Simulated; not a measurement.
Dispersion coefficients C6 (hartree bohr^6) between ground-configuration atoms and ions, from the Casimir-Polder integral (3/pi) of alpha_A(iw) alpha_B(iw). Method: scalar-relativistic Kohn-Sham, LDA (Slater exchange, Perdew-Wang correlation), spin-polarised, spherical densities, finite nucleus; open shells are filled with parallel spins first (spin-orbit coupling, left out, can overturn this in heavy ions); Fermi nuclear charge, rms radius of each element as measured or else 0.836 A^(1/3) + 0.57 fm; computed with a radial shooting solver on a logarithmic mesh with Libxc functionals. Response by self-consistent Sternheimer equations with the Hartree and adiabatic LDA kernel, the relativistic mass of each level held fixed and spin-orbit coupling left out. For heavy and open-shell atoms this level of theory can miss by tens of per cent.

C6      Bi+   Ce3+     As    W2+    Es
Bi+   250.9
Ce3+  101.9  46.74
As    262.7  100.6  282.1
W2+   142.5  61.10  145.7  82.96
Es    578.7  206.4  640.7  313.0  1597

Static polarisabilities (bohr^3): Bi+ ([Hg] 6p2) 27.21, Ce3+ ([Xe] 4f1) 7.601, As ([Ar] 3d10 4s2 4p3) 33.23, W2+ ([Xe] 4f14 5d4) 13.64, Es ([Rn] 5f11 7s2) 113.6. The combination rule 2 Ca Cb / ((alpha_b/alpha_a) Ca + (alpha_a/alpha_b) Cb) gives 629.3 for Es-As, against 640.7 from the integral.

Run times: 5 timed runs behind this needed 0.93 to 2.7 s of wall time each (median 1.8 s), on one thread (processor not recorded).
